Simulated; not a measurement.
Computed with an electronic-structure code on PBE0-D4/def2-TZVP structures; ΔE is electronic, products minus reactants. CCSD(T)/CBS is the MP2 limit (def2-TZVPP, def2-QZVPP) plus CCSD(T) − MP2 in def2-TZVPP, frozen cores. This one scheme is used for every species. Functionals use def2-TZVPP. B3LYP here is the variant with VWN-RPA as its local correlation; programs differ in this. One conformer a species, not always the lowest.

Reaction (substitution at a C–Si bond): `O[SiH2]C[SiH](O)O` + NH₃ → `NC[SiH](O)O` + `O[SiH3]`

`O[SiH2]C[SiH](O)O`:

Z-matrix (Å, degrees):
```
Si
C 1 1.851
O 1 1.666 2 105.6
H 1 1.490 2 112.7 3 119.0
H 1 1.489 2 111.4 3 -119.6
Si 2 1.869 1 115.1 3 49.3
H 2 1.095 1 108.8 3 -71.5
H 2 1.096 1 108.8 3 172.2
H 3 0.958 1 117.7 2 171.7
O 6 1.646 2 104.6 1 -136.3
O 6 1.639 2 112.1 1 -13.9
H 6 1.484 2 112.7 1 104.3
H 10 0.958 6 117.0 2 177.7
H 11 0.966 6 115.3 2 -26.7
```

NH₃:

```xyz
4

N    -0.010    0.276    0.055
H    -0.363   -0.274    0.828
H    -0.563    0.035   -0.758
H     0.936   -0.037   -0.126
```

`NC[SiH](O)O`:

```xyz
12

N    -0.248    1.368    0.979
C     0.307    0.832   -0.272
Si   -0.325   -0.930   -0.488
O     0.610   -1.841   -1.478
O    -0.346   -1.537    1.038
H    -1.234    1.571    0.875
H     0.200    2.239    1.237
H     0.134    1.459   -1.157
H     1.394    0.756   -0.155
H    -1.667   -0.967   -1.121
H     1.454   -2.137   -1.133
H    -0.279   -0.812    1.675
```

`O[SiH3]`:

```xyz
6

O    -0.403   -1.061    0.596
Si    0.052    0.237   -0.312
H    -0.198   -1.046    1.531
H    -0.590    1.493    0.163
H    -0.387   -0.061   -1.695
H     1.527    0.438   -0.283
```

| level | ΔE (kcal/mol) | difference from CCSD(T)/CBS |
| --- | --- | --- |
| r2SCAN-D4 | 28.9 | 0.3 |
| PBE0-D4 | 28.1 | -0.5 |
| B3LYP-D4 | 27.5 | -1.1 |
| ωB97M-V | 28.3 | -0.3 |
| B2PLYP | 26.8 | -1.8 |
| PBE | 26.3 | -2.3 |
| HF/def2-TZVPP | 24.1 | -4.5 |
| MP2/def2-TZVPP | 29.2 | 0.6 |
| CCSD/def2-TZVPP | 27.3 | -1.3 |
| HF/CBS(def2) | 24.1 | -4.5 |
| CCSD(T)/CBS | 28.6 | 0 |

Largest T1 diagnostic among the species: 0.011.

The D4 term adds +2.1 kcal/mol with B3LYP and +1.2 kcal/mol with PBE0; it sums over pairs of atoms, weighted by their polarisabilities, and B3LYP, whose exchange is more repulsive, gets the larger term. In def2-TZVPP, CCSD(T) changes the Hartree–Fock value by +3.8 kcal/mol (the triples alone add +0.5 kcal/mol) and MP2 changes it by +5.2 kcal/mol.

CCSD(T)/CBS has its own doubt, a few kJ/mol and more with outer-core shells, so smaller differences from it don't rank the levels.

Wall-clock times of runs on species here (4 to 14 atoms): PBE0-D4/def2-TZVPP single point (4 runs), 0.46 to 3 s each on 2 to 4 threads, plus one NVIDIA H100 GPU for one of the runs; B97M-V/def2-TZVPP single point (2 runs), 1.2 to 3.5 s each on 2 threads; MP2/def2-QZVPP single point (3 runs), 4.3 to 28 s each on 2 to 4 threads, plus one NVIDIA H100 GPU for one of the runs; wB97M-V/def2-TZVPP single point (4 runs), 1.9 to 12 s each on 2 to 4 threads, plus one NVIDIA H100 GPU for one of the runs; CCSD(T)/def2-QZVPP single point, 10 s on 2 threads; PBE0-D4/def2-TZVP relaxation (4 runs), 2.4 to 51 s each on 2 to 4 threads, plus one NVIDIA H100 GPU for one of the runs. They ran on AMD EPYC 7R13 or Arm Neoverse V1 (where recorded). Some hosts and some GPUs were shared, and the program was a development build.
